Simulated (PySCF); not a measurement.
PySCF input (TPSS/def2-TZVPD):

```python
from pyscf import gto, scf, dft

mol = gto.M(
    atom='''
    Ge   -0.00636411   -0.01788243    1.10493422
    Br    1.08381413   -1.62619655   -0.52533801
    Br   -1.07799552    1.64254620   -0.48488756
    ''',
    basis='def2-tzvpd',
    charge=-1,
    spin=1,
    verbose=4,
)

mf = dft.UKS(mol, xc='tpss').density_fit(auxbasis='def2-universal-jkfit')
mf.grids.level = 3
mf.conv_tol = 1e-9
mf.max_cycle = 100
mf.max_memory = 1500
mf.kernel()
if not mf.converged:
    mf = mf.newton()
    mf.kernel(mf.make_rdm1())
for _ in range(2):
    mo, _, stable, _ = mf.stability(return_status=True)
    if stable:
        break
    mf.kernel(mf.make_rdm1(mo, mf.mo_occ))
mf.analyze()
```

Output:

```
PySCF version 2.14.0

[INPUT] verbose = 4
[INPUT] num. atoms = 3
[INPUT] num. electrons = 103
[INPUT] charge = -1
[INPUT] spin (= nelec alpha-beta = 2S) = 1
[INPUT] symmetry False subgroup None
[INPUT] Mole.unit = angstrom
[INPUT] Symbol           X                Y                Z      unit          X                Y                Z       unit  Magmom
[INPUT]  1 Ge    -0.006364110000  -0.017882430000   1.104934220000 AA   -0.012026424927  -0.033792895142   2.088023061460 Bohr   0.0
[INPUT]  2 Br     1.083814130000  -1.626196550000  -0.525338010000 AA    2.048111875634  -3.073066104213  -0.992744961724 Bohr   0.0
[INPUT]  3 Br    -1.077995520000   1.642546200000  -0.484887560000 AA   -2.037116296308   3.103962464945  -0.916304689609 Bohr   0.0

nuclear repulsion = 632.755685025598
number of shells = 56
number of NR pGTOs = 330
number of NR cGTOs = 168
basis = def2-tzvpd
ecp = {}

******** <class 'pyscf.df.df_jk.DFUKS'> ********
method = DFUKS
initial guess = minao
damping factor = 0
level_shift factor = 0
DIIS = <class 'pyscf.scf.diis.CDIIS'>
diis_start_cycle = 1
diis_space = 8
diis_damp = 0
SCF conv_tol = 1e-09
SCF conv_tol_grad = None
SCF max_cycles = 100
direct_scf = False
number electrons alpha = 52  beta = 51
XC library pyscf.dft.libxc version 7.1.2
    S. Lehtola, C. Steigemann, M. J. T. Oliveira, and M. A. L. Marques,  SoftwareX 7, 1–5 (2018)
XC functionals = tpss
    J. Tao, J. P. Perdew, V. N. Staroverov, and G. E. Scuseria,  Phys. Rev. Lett. 91, 146401 (2003)
    J. P. Perdew, J. Tao, V. N. Staroverov, and G. E. Scuseria,  J. Chem. Phys. 120, 6898 (2004)
    J. Tao, J. P. Perdew, V. N. Staroverov, and G. E. Scuseria,  Phys. Rev. Lett. 91, 146401 (2003)
    J. P. Perdew, J. Tao, V. N. Staroverov, and G. E. Scuseria,  J. Chem. Phys. 120, 6898 (2004)
radial grids:
    Treutler-Ahlrichs [JCP 102, 346 (1995); DOI:10.1063/1.469408] (M4) radial grids

becke partition: Becke, JCP 88, 2547 (1988); DOI:10.1063/1.454033
pruning grids: <function nwchem_prune>
grids dens level: 3
symmetrized grids: False
atomic radii adjust function: <function treutler_atomic_radii_adjust>
small_rho_cutoff = 0
Set gradient conv threshold to 3.16228e-05
tot grids = 61488
init E= -7222.40508688151
  alpha nocc = 52  HOMO = -0.122908817288889  LUMO = -0.0714589101712129
  beta  nocc = 51  HOMO = -0.263977273259627  LUMO = -0.122908817288892

WARN: HOMO -0.122908817288889 >= LUMO -0.122908817288892

cycle= 1 E= -7225.17204973244  delta_E= -2.77  |g|= 0.652  |ddm|= 1.31
[...]
  beta  nocc = 51  HOMO = -0.0660689934252412  LUMO = 0.0744995437087299
  HOMO = 0.0247000069633  LUMO = 0.0744995437087  gap/eV = 1.35511
Extra cycle  E= -7225.25446912219  delta_E= -1.82e-12  |g|= 4.31e-06  |ddm|= 1.11e-05
converged SCF energy = -7225.25446912219  <S^2> = 0.75403307  2S+1 = 2.004029
uhf_internal: lowest eigs of H = [0.62175031 0.63539238 0.63604288]
<class 'pyscf.df.df_jk.DFUKS'> wavefunction is stable in the internal stability analysis
**** SCF Summaries ****
Total Energy =                       -7225.254469122194678
Nuclear Repulsion Energy =             632.755685025598154
One-electron Energy =               -11342.078596432977065
Two-electron Energy =                 3484.068442285184574
Two-electron Coulomb Energy =         3745.656611580974186
DFT Exchange-Correlation Energy =     -261.588169295789839
HOMO-LUMO gap [eV] =                     1.355114417998267
**** MO energy ****
                             alpha | beta                alpha | beta
MO #1   energy= -481.535442330706  | -481.535359285045  occ= 1 | 1
MO #2   energy= -481.535441891497  | -481.535358843561  occ= 1 | 1
MO #3   energy= -397.555597654874  | -397.554629695383  occ= 1 | 1
MO #4   energy= -61.7524512531965  | -61.7524151997616  occ= 1 | 1
MO #5   energy= -61.7524506734376  | -61.7524146200411  occ= 1 | 1
MO #6   energy= -55.5858688101064  | -55.5858697242839  occ= 1 | 1
MO #7   energy= -55.5858654306697  | -55.5858663484949  occ= 1 | 1
MO #8   energy= -55.5842225408445  | -55.5841839811728  occ= 1 | 1
MO #9   energy= -55.5842210114703  | -55.5841817853101  occ= 1 | 1
MO #10  energy= -55.5842098387342  | -55.5840189410068  occ= 1 | 1
MO #11  energy= -55.5842076382802  | -55.5840174119494  occ= 1 | 1
MO #12  energy= -49.1299094878417  | -49.1298018690808  occ= 1 | 1
MO #13  energy= -43.668318683975   | -43.6680891008032  occ= 1 | 1
MO #14  energy= -43.6679180919697  | -43.6677032804269  occ= 1 | 1
MO #15  energy= -43.6668973806553  | -43.6653654664555  occ= 1 | 1
MO #16  energy= -8.28263396217077  | -8.28251749210174  occ= 1 | 1
MO #17  energy= -8.2826336666268   | -8.28251719330694  occ= 1 | 1
MO #18  energy= -6.12337464294572  | -6.12337103747322  occ= 1 | 1
MO #19  energy= -6.1233744578522   | -6.12337084299567  occ= 1 | 1
MO #20  energy= -6.11838061856529  | -6.11833136858152  occ= 1 | 1
MO #21  energy= -6.11837983951273  | -6.11833059635565  occ= 1 | 1
MO #22  energy= -6.11831953230855  | -6.11797533267382  occ= 1 | 1
MO #23  energy= -6.11831793114199  | -6.11797372530399  occ= 1 | 1
MO #24  energy= -5.86325406328     | -5.86210185808243  occ= 1 | 1
MO #25  energy= -4.05268866202169  | -4.05226621439359  occ= 1 | 1
MO #26  energy= -4.0513128276553   | -4.0509277012615   occ= 1 | 1
MO #27  energy= -4.04737242550767  | -4.04413625450224  occ= 1 | 1
MO #28  energy= -2.29070553214066  | -2.29066167145473  occ= 1 | 1
MO #29  energy= -2.29070388229574  | -2.29066019063419  occ= 1 | 1
MO #30  energy= -2.28935330412791  | -2.28937008033757  occ= 1 | 1
MO #31  energy= -2.28934957518566  | -2.28936629499486  occ= 1 | 1
MO #32  energy= -2.28932649060334  | -2.2890703043627   occ= 1 | 1
MO #33  energy= -2.28931961918078  | -2.28906334136872  occ= 1 | 1
MO #34  energy= -2.28562609245172  | -2.28533811379931  occ= 1 | 1
MO #35  energy= -2.28562426811474  | -2.28533738299448  occ= 1 | 1
MO #36  energy= -2.28562103172668  | -2.2853318988434   occ= 1 | 1
MO #37  energy= -2.28561907003671  | -2.28533114324017  occ= 1 | 1
MO #38  energy= -0.927338897463327 | -0.926998505309973 occ= 1 | 1
MO #39  energy= -0.926894688165555 | -0.92648403236763  occ= 1 | 1
MO #40  energy= -0.92416605395066  | -0.920412111549402 occ= 1 | 1
MO #41  energy= -0.92308901545764  | -0.919353865733229 occ= 1 | 1
MO #42  energy= -0.92253629800188  | -0.917846237390867 occ= 1 | 1
MO #43  energy= -0.522180136466446 | -0.520464920458952 occ= 1 | 1
MO #44  energy= -0.51273554167091  | -0.511659229784    occ= 1 | 1
MO #45  energy= -0.270535446828156 | -0.250119780602722 occ= 1 | 1
MO #46  energy= -0.134228976234446 | -0.132353178862325 occ= 1 | 1
MO #47  energy= -0.10787998297568  | -0.105001968823791 occ= 1 | 1
MO #48  energy= -0.102265965658458 | -0.0953337445179372 occ= 1 | 1
MO #49  energy= -0.0872247547982731 | -0.0841780578992667 occ= 1 | 1
MO #50  energy= -0.0796730725924106 | -0.0793744592418019 occ= 1 | 1
MO #51  energy= -0.0731335388849119 | -0.0660689934252412 occ= 1 | 1
MO #52  energy= 0.0247000069632559 | 0.0744995437087299 occ= 1 | 0
MO #53  energy= 0.0911592965632968 | 0.0996217834947615 occ= 0 | 0
MO #54  energy= 0.101923155286726  | 0.10728997756051   occ= 0 | 0
MO #55  energy= 0.126361765853347  | 0.12804582166526   occ= 0 | 0
MO #56  energy= 0.13463284709278   | 0.137881527945146  occ= 0 | 0
MO #57  energy= 0.146434729298576  | 0.150043010166583  occ= 0 | 0
MO #58  energy= 0.148151723538749  | 0.151407607296435  occ= 0 | 0
MO #59  energy= 0.157714556539343  | 0.158906272827608  occ= 0 | 0
MO #60  energy= 0.158578441953953  | 0.15952546041641   occ= 0 | 0
MO #61  energy= 0.17179379191624   | 0.180478522674498  occ= 0 | 0
MO #62  energy= 0.215544675422067  | 0.219788799590934  occ= 0 | 0
MO #63  energy= 0.216201179886874  | 0.226811474271239  occ= 0 | 0
MO #64  energy= 0.239077275249499  | 0.243210255627519  occ= 0 | 0
MO #65  energy= 0.239793549030993  | 0.243399461626293  occ= 0 | 0
MO #66  energy= 0.241200066056718  | 0.248635177547457  occ= 0 | 0
MO #67  energy= 0.272939089565151  | 0.275320192072961  occ= 0 | 0
MO #68  energy= 0.273601461425439  | 0.277459791005451  occ= 0 | 0
MO #69  energy= 0.276534068149007  | 0.27875554353726   occ= 0 | 0
MO #70  energy= 0.299290277289705  | 0.302890465233723  occ= 0 | 0
MO #71  energy= 0.300620137881036  | 0.308671196959252  occ= 0 | 0
MO #72  energy= 0.307759272807235  | 0.308769881837571  occ= 0 | 0
MO #73  energy= 0.315423619992945  | 0.317574625118486  occ= 0 | 0
MO #74  energy= 0.318512727426928  | 0.319468392377328  occ= 0 | 0
MO #75  energy= 0.32811229611062   | 0.330490847937892  occ= 0 | 0
MO #76  energy= 0.336916027149032  | 0.340587643513826  occ= 0 | 0
MO #77  energy= 0.347274096909353  | 0.34945350310078   occ= 0 | 0
MO #78  energy= 0.351597927633323  | 0.35225119431087   occ= 0 | 0
MO #79  energy= 0.445918295024805  | 0.468613060514761  occ= 0 | 0
MO #80  energy= 0.448457476392112  | 0.471789533057508  occ= 0 | 0
MO #81  energy= 0.45550042942265   | 0.472649577118001  occ= 0 | 0
MO #82  energy= 0.469469483366776  | 0.476697581624606  occ= 0 | 0
MO #83  energy= 0.496268608790795  | 0.503355051534992  occ= 0 | 0
MO #84  energy= 0.502710170351388  | 0.505558745033529  occ= 0 | 0
MO #85  energy= 0.515332477599979  | 0.517995010607845  occ= 0 | 0
MO #86  energy= 0.544392323960201  | 0.547207666340776  occ= 0 | 0
MO #87  energy= 0.563574059920379  | 0.564124328787227  occ= 0 | 0
MO #88  energy= 0.583922172881347  | 0.587197105039086  occ= 0 | 0
MO #89  energy= 0.585385497143913  | 0.591225442966787  occ= 0 | 0
MO #90  energy= 0.586827032633329  | 0.595369307101049  occ= 0 | 0
MO #91  energy= 0.596794915653769  | 0.598636987354694  occ= 0 | 0
MO #92  energy= 0.609534500055918  | 0.61196581094378   occ= 0 | 0
MO #93  energy= 0.611293812392113  | 0.613303576103525  occ= 0 | 0
MO #94  energy= 0.612246737109646  | 0.627263665098157  occ= 0 | 0
MO #95  energy= 0.631973600177335  | 0.641520072808647  occ= 0 | 0
MO #96  energy= 0.634873809142082  | 0.644452477700751  occ= 0 | 0
MO #97  energy= 0.649046450799336  | 0.66018295767904   occ= 0 | 0
MO #98  energy= 0.664719422865374  | 0.67645580612581   occ= 0 | 0
MO #99  energy= 0.672984463212666  | 0.677335067673096  occ= 0 | 0
MO #100 energy= 0.703368222576668  | 0.708213685417317  occ= 0 | 0
MO #101 energy= 0.724515906649376  | 0.729902714620604  occ= 0 | 0
MO #102 energy= 0.754215760723901  | 0.758901946380977  occ= 0 | 0
MO #103 energy= 0.766021036255156  | 0.767071944862788  occ= 0 | 0
MO #104 energy= 1.04323599002942   | 1.05407882425903   occ= 0 | 0
[...]
```
